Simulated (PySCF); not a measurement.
PySCF input file for In(H)2(Me)(NH3) (CH8InN), SMILES N.[CH3][InH2] (of its parts, which are bonded in the computed structure), neutral, multiplicity 1, PBE0-D3(BJ)/def2-SVP. The structure is a stationary point at PBE0-D3(BJ)/def2-SVP. The structure was generated by enumeration; whether it is a known compound was not checked. The def2 effective core potentials stand for the cores of In; spin–orbit coupling is left out.

```python
import numpy as np
from pyscf import gto, scf, dft, df
from pyscf.hessian import thermo

mol = gto.M(
    atom='''
    In   -0.27110087   -0.17333709    0.26727859
    H     0.43644187   -1.41056471    1.28069724
    H    -1.85156427   -0.45905390   -0.42480005
    C     0.44800892    1.87813758    0.44593530
    H    -0.00525304    2.36231074    1.32499927
    H     0.17882185    2.47725188   -0.43776644
    H     1.54083328    1.91162181    0.57614649
    N     0.97229929   -0.73928753   -1.71738637
    H     0.73003328   -0.12687812   -2.49543628
    H     0.78380800   -1.69706029   -2.01097688
    H     1.97667286   -0.65792280   -1.56342158
    ''',
    basis='def2-SVP',
    ecp={'In': 'def2-svp'},
    charge=0,
    spin=0,
    max_memory=1600,
    verbose=3,
)
mf = dft.RKS(mol, xc='pbe0').density_fit(auxbasis='def2-universal-jkfit')
mf.disp = 'd3bj'
mf.grids.level = 3
mf.conv_tol = 1e-11
mf.max_cycle = 100
mf.kernel()

# [left out here: the lines that compute and print the analytic Hessian (its translational invariance restored by hand, since the grid's response is missing), thermochemistry and intensities]
```

It prints:

```
converged SCF energy = -287.598850759798

WARN: DFTD3 does not support analytical Hessian, using finite difference


WARN: Mole.unit (angstrom) is changed to Bohr

Mode                                 0                   1                   2
Irrep
Freq [cm^-1]                       49.0366             66.9154             99.0748
Reduced mass [au]                   1.0305              1.0333              2.8144
Force const [Dyne/A]                0.0015              0.0027              0.0163
Char temp [K]                      70.5528             96.2763            142.5466
Normal mode                   x     y     z       x     y     z       x     y     z
       0  In                 0.00 -0.00  0.00   -0.01  0.00 -0.00   -0.02 -0.02  0.02
       1   H                 0.03  0.02  0.01   -0.00  0.02  0.01   -0.02  0.00  0.04
       2   H                 0.00 -0.03  0.02    0.00 -0.02 -0.01   -0.03  0.00  0.03
       3   C                -0.03  0.01 -0.02    0.00 -0.00  0.00    0.09 -0.04 -0.14
       4   H                -0.02  0.01 -0.01    0.45 -0.19  0.33    0.16  0.08 -0.17
       5   H                -0.07  0.00 -0.02   -0.46  0.16  0.26    0.10 -0.10 -0.18
       6   H                -0.03  0.04 -0.06    0.07  0.00 -0.55    0.10 -0.10 -0.18
       7   N                -0.00  0.00 -0.00    0.03 -0.01  0.02    0.04  0.13  0.01
       8   H                 0.40  0.36  0.16    0.03 -0.03  0.00    0.03  0.20  0.07
       9   H                -0.43  0.18 -0.32    0.05 -0.02  0.04    0.14  0.14 -0.11
      10   H                 0.02 -0.54  0.16    0.02  0.01  0.04    0.03  0.20  0.07
Mode                                 3                   4                   5
Irrep
Freq [cm^-1]                      277.6693            284.5899            346.3385
Reduced mass [au]                   4.6054              1.0306              1.0235
Force const [Dyne/A]                0.2092              0.0492              0.0723
[...]
       6   H                -0.01 -0.18 -0.10    0.08  0.18 -0.01   -0.00 -0.04  0.00
       7   N                 0.01  0.07  0.02    0.01  0.01 -0.00    0.07 -0.03  0.05
       8   H                 0.05 -0.19 -0.20    0.02 -0.05 -0.06   -0.38  0.16  0.34
       9   H                -0.33  0.00  0.45   -0.08 -0.00  0.11   -0.13  0.05 -0.09
      10   H                 0.07 -0.20 -0.18    0.02 -0.06 -0.05    0.16 -0.07 -0.51
Mode                                 9                  10                  11
Irrep
Freq [cm^-1]                      588.0868            621.3316            693.9213
Reduced mass [au]                   1.0945              1.0394              1.1972
Force const [Dyne/A]                0.2230              0.2364              0.3396
Char temp [K]                     846.1260            893.9578            998.3983
Normal mode                   x     y     z       x     y     z       x     y     z
       0  In                -0.00  0.01  0.01    0.00  0.01 -0.00   -0.01  0.00  0.01
       1   H                 0.33 -0.13 -0.40   -0.51 -0.43 -0.13    0.11 -0.09 -0.20
       2   H                 0.23 -0.09 -0.48   -0.01 -0.64  0.24    0.11 -0.09 -0.20
       3   C                -0.01 -0.00  0.01    0.01  0.04  0.00    0.07 -0.01 -0.09
       4   H                 0.07  0.12 -0.02    0.00  0.02  0.01   -0.28 -0.57  0.05
       5   H                 0.00 -0.08 -0.04    0.01  0.03  0.00   -0.03  0.33  0.17
       6   H                -0.00 -0.08 -0.05    0.01  0.03  0.00    0.02  0.32  0.21
       7   N                -0.04 -0.06  0.01   -0.01 -0.02 -0.00    0.00  0.02  0.01
       8   H                -0.07  0.15  0.19   -0.02  0.05  0.06    0.01 -0.03 -0.03
       9   H                 0.25 -0.01 -0.33    0.09 -0.00 -0.12   -0.06  0.00  0.08
      10   H                -0.08  0.16  0.18   -0.02  0.06  0.05    0.01 -0.03 -0.02
Mode                                12                  13                  14
Irrep
Freq [cm^-1]                      717.2745           1145.6798           1181.9994
Reduced mass [au]                   1.2044              1.1920              1.2083
Force const [Dyne/A]                0.3651              0.9218              0.9946
Char temp [K]                    1031.9984           1648.3782           1700.6339
Normal mode                   x     y     z       x     y     z       x     y     z
       0  In                -0.01  0.00 -0.01    0.00 -0.00 -0.00    0.00  0.00  0.00
       1   H                 0.12  0.11  0.08    0.00  0.00 -0.00   -0.02  0.00 -0.02
       2   H                 0.04 -0.18  0.03    0.00  0.00 -0.00    0.02 -0.01  0.01
       3   C                 0.09 -0.04  0.07    0.00  0.01  0.00   -0.04 -0.12 -0.01
       4   H                -0.16  0.07 -0.12   -0.02 -0.03  0.01    0.27  0.43 -0.12
       5   H                -0.34 -0.47 -0.11   -0.01 -0.02 -0.01    0.23  0.40  0.23
       6   H                 0.08  0.58 -0.08    0.00 -0.03 -0.00   -0.04  0.51  0.03
       7   N                 0.01 -0.00  0.00   -0.06  0.03  0.09   -0.00  0.00  0.00
       8   H                -0.04  0.01  0.03    0.34 -0.26 -0.30    0.03 -0.02 -0.02
       9   H                -0.02  0.01 -0.01    0.33  0.07 -0.40    0.02  0.00 -0.02
      10   H                 0.01 -0.00 -0.05    0.08 -0.15 -0.50    0.01 -0.01 -0.04
Mode                                15                  16                  17
Irrep
Freq [cm^-1]                     1433.7253           1437.2839           1629.0212
Reduced mass [au]                   1.0572              1.0553              1.0608
Force const [Dyne/A]                1.2804              1.2844              1.6586
Char temp [K]                    2062.8115           2067.9315           2343.7988
Normal mode                   x     y     z       x     y     z       x     y     z
       0  In                -0.00  0.00  0.00    0.00 -0.00  0.00    0.00  0.00 -0.00
       1   H                 0.01 -0.00 -0.01   -0.01  0.00 -0.01    0.00 -0.01  0.01
       2   H                 0.01 -0.00 -0.01   -0.01  0.01 -0.01   -0.01 -0.00 -0.00
       3   C                -0.04  0.01  0.05    0.05 -0.02  0.04    0.00 -0.00 -0.00
       4   H                -0.18 -0.26  0.10   -0.54  0.22 -0.40    0.00  0.00 -0.00
       5   H                 0.62 -0.03 -0.18   -0.18  0.30  0.30   -0.01  0.00  0.00
       6   H                 0.04  0.21 -0.61    0.09 -0.27 -0.37   -0.00  0.00  0.01
       7   N                 0.00  0.00  0.00   -0.00  0.00 -0.00    0.02  0.06 -0.00
       8   H                -0.01 -0.00 -0.00    0.01  0.01  0.00   -0.56 -0.32 -0.10
       9   H                 0.00  0.00 -0.00    0.01 -0.01  0.01    0.19  0.07 -0.22
      10   H                 0.00 -0.01  0.00   -0.00 -0.01  0.00    0.02 -0.56  0.33
Mode                                18                  19                  20
Irrep
Freq [cm^-1]                     1629.9980           1724.0994           1738.2660
Reduced mass [au]                   1.0607              1.0191              1.0117
Force const [Dyne/A]                1.6604              1.7848              1.8010
Char temp [K]                    2345.2042           2480.5952           2500.9778
Normal mode                   x     y     z       x     y     z       x     y     z
       0  In                -0.00  0.00 -0.00   -0.01  0.00 -0.01    0.00  0.00 -0.00
       1   H                 0.01 -0.02  0.02    0.26 -0.51  0.40    0.30 -0.48  0.41
       2   H                 0.03  0.00  0.01    0.64  0.14  0.26   -0.63 -0.09 -0.29
       3   C                -0.00  0.00 -0.00   -0.00  0.00 -0.00   -0.00 -0.00 -0.00
       4   H                 0.01 -0.00  0.01   -0.01  0.00 -0.01    0.01  0.01 -0.00
       5   H                 0.00 -0.01 -0.01    0.00  0.02  0.01    0.01  0.01  0.01
       6   H                -0.00  0.01  0.01   -0.00 -0.02 -0.01   -0.00  0.02  0.00
       7   N                -0.05  0.02 -0.04    0.00 -0.00  0.00    0.00 -0.00 -0.00
       8   H                 0.09  0.38  0.22   -0.01 -0.01 -0.01    0.01  0.01 -0.00
       9   H                 0.55 -0.24  0.41   -0.02  0.01 -0.02   -0.00 -0.00  0.00
      10   H                 0.02 -0.43 -0.14   -0.00  0.02  0.00    0.00  0.01 -0.01
Mode                                21                  22                  23
Irrep
Freq [cm^-1]                     3052.7051           3159.5359           3161.7013
Reduced mass [au]                   1.0334              1.1017              1.1039
Force const [Dyne/A]                5.6739              6.4797              6.5018
Char temp [K]                    4392.1630           4545.8688           4548.9843
Normal mode                   x     y     z       x     y     z       x     y     z
       0  In                 0.00  0.00  0.00   -0.00  0.00  0.00   -0.00  0.00 -0.00
       1   H                -0.00 -0.00  0.00   -0.00  0.00 -0.00    0.00 -0.00  0.00
       2   H                -0.00 -0.00 -0.00    0.00  0.00  0.00    0.00  0.00  0.00
       3   C                -0.02 -0.04 -0.00   -0.05  0.01  0.07   -0.07  0.03 -0.05
       4   H                -0.24  0.22  0.44    0.32 -0.35 -0.63   -0.02  0.01 -0.01
       5   H                -0.15  0.30 -0.47   -0.10  0.20 -0.29    0.16 -0.36  0.54
       6   H                 0.57 -0.00  0.07    0.37  0.01  0.06    0.66  0.02  0.07
       7   N                -0.00 -0.00 -0.00    0.00 -0.00 -0.00   -0.00  0.00 -0.00
       8   H                -0.00  0.00 -0.00   -0.00 -0.00 -0.00   -0.00  0.00  0.00
       9   H                -0.00 -0.00 -0.00    0.00  0.00 -0.00    0.00 -0.00  0.00
      10   H                 0.00 -0.00  0.00    0.00 -0.00 -0.00    0.00 -0.00 -0.00
Mode                                24                  25                  26
Irrep
Freq [cm^-1]                     3511.2344           3645.3899           3645.6726
Reduced mass [au]                   1.0283              1.0918              1.0918
Force const [Dyne/A]                7.4692              8.5486              8.5496
Char temp [K]                    5051.8846           5244.9044           5245.3112
Normal mode                   x     y     z       x     y     z       x     y     z
       0  In                -0.00  0.00  0.00   -0.00  0.00 -0.00   -0.00 -0.00  0.00
       1   H                -0.00  0.00 -0.00    0.00 -0.00  0.00   -0.00  0.00 -0.00
       2   H                 0.00 -0.00 -0.00    0.00  0.00  0.00    0.00 -0.00  0.00
       3   C                 0.00  0.00 -0.00    0.00 -0.00  0.00    0.00  0.00 -0.00
       4   H                -0.00 -0.00 -0.00   -0.00  0.00 -0.00   -0.00 -0.00  0.00
       5   H                 0.00 -0.00  0.00   -0.00  0.00 -0.00    0.00 -0.00  0.00
       6   H                -0.00  0.00  0.00   -0.00 -0.00 -0.00   -0.00  0.00 -0.00
       7   N                -0.02  0.01  0.03   -0.06  0.03 -0.04   -0.04 -0.07 -0.00
       8   H                -0.15  0.36 -0.42    0.17 -0.43  0.53   -0.09  0.19 -0.26
       9   H                -0.12 -0.53 -0.14   -0.02 -0.05 -0.03    0.15  0.73  0.22
      10   H                 0.56  0.05  0.11    0.63  0.06  0.10    0.43  0.02  0.07
temperature 298.1500 [K]
pressure 101325.00 [Pa]
Rotational constants [GHz] 7.07357 4.44710 2.97261
Symmetry number 1
Zero-point energy (ZPE) 0.08506 [Eh]   223324.811 [J/mol]
                           tot       elec      trans        rot        vib
Entropy [J/mol/K]       364.065      0.000    171.145    107.296     85.624
Cv [J/mol/K]            105.050      0.000     12.472     12.472     80.106
Cp [J/mol/K]            113.364      0.000     20.786     12.472     80.106
Internal energy [J/mol]                      3718.434   3718.434 236211.763
Internal energy [Eh]   -287.50605  -287.59885
Enthalpy [J/mol]                             6197.391   3718.434 236211.763
Enthalpy [Eh]          -287.50511
Gibbs free energy [J/mol]                  -44829.525 -28271.998 210683.096
Gibbs free energy [Eh] -287.54645
mode   freq/cm-1   IR/(km/mol)
   1       49.04         0.000
   2       66.92         0.124
   3       99.07         2.625
   4      277.67        15.407
   5      284.59         7.592
   6      346.34        28.536
   7      438.17        28.425
   8      490.41        44.168
   9      567.86        42.742
  10      588.09       114.866
  11      621.33       191.143
  12      693.92       106.806
  13      717.27        84.426
  14     1145.68       137.894
  15     1182.00         1.486
  16     1433.73         1.540
  17     1437.28         0.257
  18     1629.02        17.882
  19     1630.00        15.870
  20     1724.10       400.293
  21     1738.27       179.733
  22     3052.71        17.938
  23     3159.54         9.689
  24     3161.70        13.425
  25     3511.23        16.518
  26     3645.39        38.466
  27     3645.67        40.149
max |gradient| / (hartree/bohr): 2.74670584658785e-05
APT charges: [ 1.2011 -0.4025 -0.4025 -0.3571 -0.0034 -0.0243 -0.0243 -0.5395  0.1828
  0.187   0.1828]
```

Self-consistency was reached.

Cost: very roughly 90 core-seconds.
